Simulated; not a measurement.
Reactions of `BC([SiH3])C#C`.

Program: an electronic-structure code. Geometries: PBE0-D4/def2-TZVP. ΔE: electronic, gas phase. CBS: MP2 limit from def2 TZ/QZ plus the TZ coupled-cluster correction, frozen cores. This one scheme is used for every species. For As, Sc outer-core shells are correlated without core-valence functions, which leaves a few kJ/mol of doubt a bond. Scalar relativity is left out up to krypton. One conformer a species, not always the lowest. Close contacts that the SMILES don't draw, and that count in the energies: H···B 1.36 Å in `B[As](C)[SiH3]`.

Question: Order these by ΔE at CCSD(T)/CBS, lowest first. (Estimate.)
A. `BC([SiH3])C#C` + `OC(S)S` → `OC(S)S[SiH3]` + `BCC#C`
B. `BC([SiH3])C#C` + `C[O][Sc]([OH])[Cl]` → `C[O][Sc]([Cl])[O][SiH3]` + `BCC#C`
C. `BC([SiH3])C#C` + `C[AsH][SiH3]` → `B[As](C)[SiH3]` + `C#CC[SiH3]`
D. `BC([SiH3])C#C` + `CO[SiH](O)O` → `CO[SiH](O)O[SiH3]` + `BCC#C`
E. `BC([SiH3])C#C` + H₂O → `BC(O)[SiH3]` + `C#C`
F. `BC([SiH3])C#C` + CH₃NH₂ → `C#CNC` + `BC[SiH3]`

Answer: B (-23.1 kcal/mol), D (-21.0 kcal/mol), A (-10.4 kcal/mol), C (-5.7 kcal/mol), F (+6.3 kcal/mol), E (+23.5 kcal/mol).

Largest T1 diagnostic: 0.015, for `C[O][Sc]([OH])[Cl]`.

Wall times of runs on species here: PBE0-D4/def2-TZVP vibrational analysis (13 runs), 0.8 s to 3.1 min each. They ran on 2 to 4 threads of various AMD EPYC, Arm Neoverse and Intel Xeon processors (where recorded), plus one NVIDIA H100 GPU for one of the runs. Some shared hosts and GPUs; development build.
